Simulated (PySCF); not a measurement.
CH₁₂Si₄.
Bonds: Si1–C2, C2–Si3, Si3–Si4, Si4–Si5. Hydrogens: H6, H7, H8 on Si1; H9, H10 on C2; H11, H12 on Si3; H13, H14 on Si4; H15, H16, H17 on Si5.

All values: PBE0/pcSseg-1 and PBE0/def2-SVPD (PySCF, non-relativistic), on one gas-phase PBE0-D3(BJ)/def2-SVP geometry that isn't relaxed in the solvent. The solvent is an IEF-PCM continuum (Bondi radii, 1.10 Å for H, scaled by 1.2). Only the electrostatic response of the medium enters.

Gas phase at PBE0/pcSseg-1: HOMO -7.91 eV, LUMO -0.37 eV, dipole 1.03 D.

Problem. What does the continuum do to the energy, the frontier levels and the dipole at PBE0/pcSseg-1 in tetrahydrofuran and methanol?

Solution. 
| solvent | ε | E(solvent) − E(gas) (kJ/mol) | polarisation term (kJ/mol) | distortion of the solute (kJ/mol) | HOMO (eV) | LUMO (eV) | dipole (D) |
| --- | --- | --- | --- | --- | --- | --- | --- |
| tetrahydrofuran | 7.426 | -3.10 | -3.43 | 0.33 | -7.78 | -0.23 | 1.31 |
| methanol | 32.61 | -3.74 | -4.23 | 0.49 | -7.76 | -0.21 | 1.37 |

The polarisation term is half the interaction of the solute with the surface charges that it induces; the rest is the cost of distorting the solute's density. The sum is the electrostatic part of solvation alone. From tetrahydrofuran to methanol the lowering changes by a factor 1.21, Onsager's factor (ε − 1)/(2ε + 1) by 1.18 and ε itself by 4.4.

Problem. Which radius a makes the point-dipole formula ΔE = −[(ε − 1)/(2ε + 1)]·μ²/a³ give the value in methanol, with the gas-phase dipole?

Solution. μ = 0.404 au and |ΔE| = 0.00143 Eh give a = 2.01 Å; the farthest nucleus lies 3.99 Å from the centroid of the nuclei, so such a sphere wouldn't even hold the nuclei. The formula assumes a rigid point dipole at the centre of a sphere.

Problem. Which Mulliken charges (PBE0/pcSseg-1) respond most in methanol (means over atoms taken as equivalent)?

Solution. 
```
      atoms         environment  gas (e)  solvent (e)  change
        Si3        SiH2 silicon   +0.334       +0.352  +0.018
        Si1        SiH3 silicon   +0.454       +0.470  +0.016
     H9/H10  methylene hydrogen   +0.183       +0.197  +0.014
    H11/H12       Si–H hydrogen   -0.037       -0.048  -0.011
   H6/H7/H8       Si–H hydrogen   -0.066       -0.076  -0.010
        Si4        SiH2 silicon   -0.058       -0.051  +0.007
H15/H16/H17       Si–H hydrogen   -0.055       -0.059  -0.004
    H13/H14       Si–H hydrogen   -0.018       -0.022  -0.004
```

Gas phase at PBE0/def2-SVPD: HOMO -7.82 eV, LUMO -0.42 eV, dipole 1.05 D.

Problem. What does the continuum do to the energy, the frontier levels and the dipole at PBE0/def2-SVPD in methanol?

Solution. 
```tsv
solvent	ε	E(solvent) − E(gas) (kJ/mol)	polarisation term (kJ/mol)	distortion of the solute (kJ/mol)	HOMO (eV)	LUMO (eV)	dipole (D)
methanol	32.61	-3.83	-4.47	0.64	-7.70	-0.29	1.47
```

Problem. How does the static polarisability (PBE0/def2-SVPD, frozen core, with the continuum's full static response) change?

Solution. 
```json
{"medium": "gas", "isotropic (au)": "130.8", "principal values (au)": "111.7, 133.5, 147.1", "⟨r²⟩ of the electrons (bohr²)": "1529.8"}
{"medium": "methanol", "isotropic (au)": "185.8", "principal values (au)": "167.6, 187.0, 202.8", "⟨r²⟩ of the electrons (bohr²)": "1530.1"}
```

The isotropic value in methanol is 1.42 times the gas-phase one; no cavity-field correction is applied. ⟨r²⟩ is taken about the centre of nuclear charge.

On one thread of an Intel Xeon at 2.50 GHz, shared host, this took 52 s of wall time and 1.0 GiB of memory at its peak. This is the whole shielding run at PBE0/pcSseg-1 in methanol, SCF included.

Shape of the structure used: `[SiH3:1][CH2:2][SiH2:3][SiH2:4][SiH3:5]`: Si1–C2–Si3–Si4 -52°, C2–Si3–Si4–Si5 85°.
